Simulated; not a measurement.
`[AlH2][SiH2]P` + `N[SiH2]CF` → `FC[SiH2][NH][AlH2]` + `[SiH3]P`  (cleavage of the Al–Si bond)

Gas-phase electronic energies from the program, PBE0-D4/def2-TZVP geometries. CCSD(T)/CBS is the MP2 limit (def2-TZVPP, def2-QZVPP) plus CCSD(T) − MP2 in def2-TZVPP, frozen cores. This one scheme is used for every species. Functionals use def2-TZVPP. Each species was taken in one conformer, which may not be the lowest. Close contacts that the SMILES don't draw, and that count in the energies: Al···F 2.01 Å in `FC[SiH2][NH][AlH2]`.

`[AlH2][SiH2]P`:

Cartesian coordinates in Å:
```
Al -0.961 -0.885 1.532
Si 0.676 -0.338 -0.214
P 0.355 1.799 -0.905
H -1.129 0.091 2.774
H -1.866 -2.187 1.439
H 0.672 -1.303 -1.350
H 2.051 -0.359 0.370
H 1.093 1.659 -2.111
H -0.888 1.523 -1.536
```

`N[SiH2]CF`:

```xyz
10

N     0.309   -1.586   -0.045
Si   -0.071   -0.055   -0.725
C    -0.333    1.152    0.705
F     0.833    1.209    1.475
H     0.266   -2.415   -0.616
H     1.067   -1.646    0.617
H     0.968    0.534   -1.621
H    -1.332   -0.188   -1.502
H    -0.557    2.165    0.354
H    -1.149    0.829    1.359
```

`FC[SiH2][NH][AlH2]`:

```xyz
12

F     0.303    0.357    1.476
C     1.277   -0.296    0.614
Si    0.304   -1.003   -0.883
N    -1.076   -0.025   -0.827
Al   -1.161    1.282    0.453
H     1.765   -1.029    1.255
H     1.985    0.491    0.352
H     0.060   -2.459   -0.677
H     1.214   -0.878   -2.059
H    -1.907   -0.333   -1.308
H    -0.348    2.622    0.180
H    -2.416    1.271    1.424
```

`[SiH3]P`:

```xyz
7

Si   -0.644    0.093   -0.498
P     1.479    0.035    0.262
H    -0.750   -0.856   -1.636
H    -0.918    1.468   -0.989
H    -1.660   -0.266    0.526
H     1.319   -1.231    0.888
H     1.174    0.757    1.447
```

```csv
level,ΔE (eV)
ωB97X-V,-1.30
MP2/CBS(def2),-1.41
```

(1) What does CCSD(T)/CBS give? (Best estimate.)

Largest T1 diagnostic among the species: 0.014.

## Answers

(1) The calculation gave: -1.34 eV. The listed levels differ from it by 0.04, -0.07 eV.

From PBE to PBE0 (25 % exact exchange), in def2-TZVPP and without D4, ΔE moves by −0.07 eV. The D4 term adds −0.07 eV with B3LYP and −0.03 eV with PBE0; it sums over pairs of atoms, weighted by their polarisabilities, and B3LYP, whose exchange is more repulsive, gets the larger term.

B3LYP here is the variant with VWN-RPA as its local correlation; programs differ in this.

CCSD(T)/CBS has its own doubt, a few kJ/mol and more with outer-core shells, so smaller differences from it don't rank the levels.

Wall times of runs on species here (7 to 12 atoms): PBE0-D4/def2-TZVPP single point (4 runs), 1.9 to 3.6 s each on 2 to 4 threads; wB97X-V/def2-TZVPP single point (4 runs), 5.5 to 9.5 s each on 2 to 4 threads; CCSD(T)/def2-QZVPP single point, 16 s on one NVIDIA H100 GPU, with 2 threads; PBE0-D4/def2-TZVP relaxation (4 runs), 11 to 37 s each on 2 to 4 threads; CCSD(T)/def2-TZVPP single point (4 runs), 14 s to 2.9 min each on 2 to 4 threads; PBE0-D4/def2-TZVP vibrational analysis (3 runs), 72 s to 2.2 min each on 2 threads. They ran on various Arm Neoverse and Intel Xeon processors (where recorded). Some hosts and some GPUs were shared, and the program was a development build.
